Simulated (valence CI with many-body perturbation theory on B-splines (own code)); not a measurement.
## Level structure of Cf LXVII

Calculated by relativistic CI+MBPT: four valence electrons over a frozen Dirac-Fock core [Ar] 3d10, a basis of 11 s, 11 p, 10 d, 8 f, 5 g, 2 h functions for each j, with the one-electron correlation potential Σ1, the two-electron term Σ2, the three-electron term Σ3, Breit, model QED; selected CI, second order for the rest, scaled by the run's own slope (own B-spline code, finite nucleus).

No measured spectrum was set against this ion. As an estimate, large intervals hold to a few tenths of a per cent, small ones and those within an open d or f shell to about a per cent. Among the levels kept, up to 570 cm⁻¹ of a level comes from second order outside the variational space, and about a tenth of that is noise between levels of different J, which matters for small intervals.

Levels 136 to 173 of 173, with energies above the lowest level, (4s^2 4p1/2^2) J=0. "Leading %" is the weight of the configuration and term that name the level; weights of strongly mixed levels are sums over their largest components and can fall short, so below about 35 % the name and the second component can differ from the true leading terms, or belong to a minority configuration. In the jj column 3d3/2^4 stands for four electrons in 3d with j = 3/2. Lifetimes count E1, E2, E3, M1 and M2 decay at the calculated energies, and are blank where another channel may lead or the interval is too uncertain; long ones can be off by a factor of two.

```csv
No.,Configuration,Term,J,E (eV),Leading %,Lifetime,g,Leading jj
136,4s 4p2 4f,3H°,6,1665.6,63,1.96 ps,1.218,4s 4p1/2 4p3/2 4f7/2 (99 %)
137,4s 4p2 4f,3D°,1,1668.4,56,156 fs,0.792,4s 4p1/2 4p3/2 4f5/2 (85 %)
138,4s 4p2 4f,3F°,2,1669.1,34,316 fs,0.991,4s 4p1/2 4p3/2 4f7/2 (65 %)
139,4s 4p2 4f,3G°,5,1669.9,56,1.46 ps,1.176,4s 4p1/2 4p3/2 4f7/2 (80 %)
140,4s 4p2 4f,3F°,4,1670.2,51,618 fs,1.159,4s 4p1/2 4p3/2 4f7/2 (74 %)
141,4s 4p2 4f,1F°,3,1673.1,44,503 fs,1.055,4s 4p1/2 4p3/2 4f7/2 (80 %)
142,4p4,3P,1,1675.5,94,66.4 fs,1.467,4p1/2 4p3/2^3 (94 %)
143,4s 4p2 4f,3D°,3,1675.5,28,128 fs,1.063,4s 4p1/2 4p3/2 4f5/2 (50 %)
144,4p4,1D,2,1676.4,60,83.1 fs,1.148,4p1/2 4p3/2^3 (88 %)
145,4s 4p2 4f,1D°,2,1679.9,44,731 fs,0.963,4s 4p1/2 4p3/2 4f7/2 (89 %)
146,4s 4p2 4f,1P°,1,1683.7,44,1.12 ps,0.890,4s 4p1/2 4p3/2 4f7/2 (88 %)
147,4s 4p2 4f,1G°,4,1685.9,36,213 fs,1.070,4s 4p1/2 4p3/2 4f7/2 (85 %)
148,4s 4p2 4f,3G°,5,1686.3,37,203 fs,1.087,4s 4p1/2 4p3/2 4f7/2 (94 %)
149,4s 4p2 4f,3D°,3,1686.9,36,166 fs,1.111,4s 4p1/2 4p3/2 4f7/2 (72 %)
150,4s 4p2 4f,3F°,4,1687.9,32,134 fs,1.160,4s 4p1/2 4p3/2 4f7/2 (95 %)
151,4s 4p2 4f,3P°,2,1690.0,37,198 fs,1.243,4s 4p1/2 4p3/2 4f7/2 (89 %)
152,4s 4p2 4f,3F°,3,1693.8,36,138 fs,1.112,4s 4p1/2 4p3/2 4f7/2 (92 %)
153,4p2 4d2,3F,2,1701.7,40,2.69 ps,0.767,4p1/2^2 4d3/2^2 (98 %)
154,4s 4p 4d2,3F°,4,1711.9,27,339 fs,1.272,4s 4p1/2 4d5/2^2 (87 %)
155,4p2 4d2,3P,0,1716.1,58,2.52 ps,,4p1/2^2 4d3/2^2 (98 %)
156,4s 4p 4d2,3D°,2,1717.2,25,407 fs,1.322,4s 4p1/2 4d5/2^2 (92 %)
157,4s 4p 4d2,3G°,5,1720.9,35,438 fs,1.194,4s 4p1/2 4d5/2^2 (88 %)
158,4s2 4d 4f,3H°,4,1726.6,77,95.4 fs,0.836,4s^2 4d3/2 4f5/2 (94 %)
159,4s 4p2 4d,3D,2,1726.9,24,89.6 fs,1.386,4s 4p3/2^2 4d3/2 (95 %)
160,4s 4p 4d2,3D°,3,1727.2,26,410 fs,1.206,4s 4p1/2 4d5/2^2 (92 %)
161,4s 4p2 4d,5P,1,1727.7,41,94.0 fs,1.798,4s 4p3/2^2 4d3/2 (99 %)
162,4s 4p2 4d,5D,3,1730.9,25,101 fs,1.289,4s 4p3/2^2 4d3/2 (96 %)
163,4s 4p 4d2,3P°,0,1730.9,76,450 fs,,4s 4p1/2 4d5/2^2 (98 %)
164,4s2 4d 4f,3F°,2,1732.6,50,85.9 fs,0.840,4s^2 4d3/2 4f5/2 (87 %)
165,4s 4p 4d2,3G°,4,1734.4,26,343 fs,1.057,4s 4p1/2 4d5/2^2 (88 %)
166,4s 4p 4d2,3F°,2,1734.5,27,318 fs,1.039,4s 4p1/2 4d5/2^2 (87 %)
167,4s 4p 4d2,3P°,1,1736.2,30,358 fs,1.172,4s 4p1/2 4d5/2^2 (93 %)
168,4s 4p2 4d,3F,4,1736.6,43,98.4 fs,1.214,4s 4p3/2^2 4d3/2 (98 %)
169,4s 4p 4d2,3D°,3,1737.2,31,291 fs,1.134,4s 4p1/2 4d5/2^2 (86 %)
170,4s2 4d 4f,3G°,3,1741.1,68,85.8 fs,0.822,4s^2 4d3/2 4f5/2 (92 %)
171,4s 4p 4d2,3P°,1,1743.0,47,402 fs,1.288,4s 4p1/2 4d5/2^2 (96 %)
172,4s2 4d 4f,3D°,1,1750.8,44,83.2 fs,0.864,4s^2 4d3/2 4f5/2 (94 %)
173,4s 4p2 4d,3D,1,1751.6,55,66.3 fs,0.698,4s 4p3/2^2 4d3/2 (97 %)
```

Where two levels of one J and parity lie close, their mixing, g and order are uncertain.

Time and hardware: the calculation behind this took 4.4 min of wall time on one thread of Arm Neoverse N1. The host was shared, so the time is rough.
